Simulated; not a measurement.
The numbers below are computed, except where a source is named.
Question: Coulomb parameter of the 4f shell of the thulium ion Tm+ in the model configuration [Xe] 4f12 6s1 6p1, as a second difference U = [E(n + 0.5) + E(n - 0.5) - 2 E(n)] / (0.5)^2 with all orbitals relaxed. "Bare": the charge of the atom changes with n. "Screened": the 6p shell takes up the change at fixed total charge, which measures U(4f,4f) + U(6p,6p) - 2 U(4f,6p). Level of theory: scalar-relativistic Kohn-Sham, r2SCAN, spin-unpolarised, spherical densities, finite nucleus; meta-GGA in the generalised Kohn-Sham scheme; Fermi nuclear charge, rms radius 5.2256 fm (a radial shooting solver on a logarithmic mesh with Libxc functionals). Estimate both.

Answer: U(bare) = 17.260 eV, U(screened by 6p) = 9.444 eV, against the Slater integral F0(4f,4f) = 33.915 eV with frozen orbitals.

Timing: 5 timed runs behind this took 0.11 s of wall time each, on one thread (processor not recorded).
